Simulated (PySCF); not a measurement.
C₂H₄, triplet, geometry from GFN2-xTB (a higher spin typed on purpose: for a closed-shell molecule this is an excited state).

Here is a job for PySCF.
```python
from pyscf import gto, scf, dft, solvent

mol = gto.M(
    atom='''
C    -0.70673705   -0.05196971    0.00422104
C     0.70673705    0.05196971   -0.00422104
H    -1.31272481    0.44496456    0.74786900
H    -1.24231042   -0.63284834   -0.73260885
H     1.33501327   -0.64408094    0.53239763
H     1.22002196    0.83196473   -0.54765778
''',
    basis='def2-svpd',
    spin=2,
    verbose=3,
)

mf = dft.UKS(mol)
mf.xc = 'pbe0'
mf = mf.PCM()
mf.with_solvent.method = 'IEF-PCM'
mf.with_solvent.eps = 46.826
mf.with_solvent.lebedev_order = 11
mf.kernel()
```

Problem. Give the nuclear repulsion energy at the level PBE0/def2-SVPD, IEF-PCM(dimethylsulfoxide) in PySCF.

Solution. 32.3094 Eh

Problem. Estimate the total energy that PBE0/def2-SVPD, IEF-PCM(dimethylsulfoxide) returns for this input.

Solution. -78.3323 Eh

Problem. Predict the <S^2> from PBE0/def2-SVPD, IEF-PCM(dimethylsulfoxide).

Solution. 2.005

Problem. Give the dipole moment at the level PBE0/def2-SVPD, IEF-PCM(dimethylsulfoxide).

Solution. 0.00 D

Problem. Predict the HOMO energy from PBE0/def2-SVPD, IEF-PCM(dimethylsulfoxide).

Solution. -6.16 eV

Problem. What is the computed Mulliken (on the basis functions themselves) charges in atom order (PBE0/def2-SVPD, IEF-PCM(dimethylsulfoxide))?

Solution. C1 0.19, C2 0.19, H3 -0.09, H4 -0.09, H5 -0.09, H6 -0.09. Mulliken charges are unreliable in a basis with diffuse functions such as this one, so these signs don't show the real polarity of the C–H bonds.

These values belong to the state on which the SCF converged, which isn't shown to be the lowest.
